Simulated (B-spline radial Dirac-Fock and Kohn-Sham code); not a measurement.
How the binding energies of Es⁵⁴⁺ add up

System: Es⁵⁴⁺ in the configuration [Kr] 4d9; nuclear rms radius 5.8505 fm (A = 252).

The computed values come from a radial atomic solver: ΔSCF Dirac-Fock with Breit, self-energy and vacuum polarisation, finite nucleus, configuration average. Electron correlation is not included. Energies are counted from the vacuum level. Subshells whose hole state is unreliable or did not converge are left out.

All terms are in eV, carry their sign (relaxation lowers the binding energy) and add up to the binding energy; ⟨r⟩ is the mean radius of the orbital in the initial state.

| subshell | −ε (Koopmans) | relaxation | Gaunt | retardation | self-energy | vacuum polarisation | binding energy | ⟨r⟩ (bohr) |
| --- | --- | --- | --- | --- | --- | --- | --- | --- |
| 1s | 142263.2 | -77.76 | -691.59 | 67.65 | -463.47 | 129.68 | 141227.7 | 0.012 |
| 2s | 29797.6 | -33.52 | -89.74 | 7.39 | -79.96 | 21.87 | 29623.6 | 0.050 |
| 2p1/2 | 28878.2 | -39.78 | -148.71 | 13.40 | -10.24 | 3.39 | 28696.3 | 0.040 |
| 2p3/2 | 23323.2 | -32.30 | -91.17 | 22.50 | -7.52 | -0.60 | 23214.2 | 0.051 |
| 3s | 9801.4 | -10.12 | -19.80 | 1.74 | -19.16 | 5.28 | 9759.3 | 0.130 |
| 3p1/2 | 9387.3 | -11.44 | -31.63 | 2.33 | -3.01 | 0.92 | 9344.5 | 0.122 |
| 3p3/2 | 8045.0 | -8.96 | -19.34 | 4.91 | -2.17 | -0.19 | 8019.3 | 0.141 |
| 3d3/2 | 7415.2 | -11.47 | -14.14 | 1.33 | 1.06 | -0.21 | 7391.7 | 0.121 |
| 4s | 4374.5 | -1.80 | -6.35 | 0.66 | -6.06 | 1.68 | 4362.7 | 0.267 |
| 4p1/2 | 4182.2 | -1.98 | -9.81 | 0.81 | -0.93 | 0.30 | 4170.6 | 0.263 |
| 4p3/2 | 3752.9 | -1.51 | -5.94 | 1.65 | -0.70 | -0.06 | ? | 0.292 |
| 4d | 3410.3 | -1.65 | -3.50 | 0.56 | 0.19 | -0.06 | 3405.8 | 0.288 |

Q: Which binding energy belongs in the row of 4p3/2?

A: 3746.4 eV, the sum of the terms in that row (to rounding).

For the deepest level, K (1s), the Breit terms make up -0.442 % of the binding energy, QED -0.236 % and orbital relaxation -0.055 %.

Going to the tabulated ground configuration of the next ion removes an electron from N4,5 (4d), computed at 3405.8 eV. NIST lists 3370 ± 5 eV as the ionisation energy of this species (theoretical), -35.81 eV from the computed value. Where a p, d or f shell is open in either ion the computed value averages over both j values and all terms, while the table refers to the lowest levels; that difference holds spin-orbit splitting (largest in heavy or highly charged ions), term energies where several electrons share open shells, and correlation, and it can reach 10 % or more.
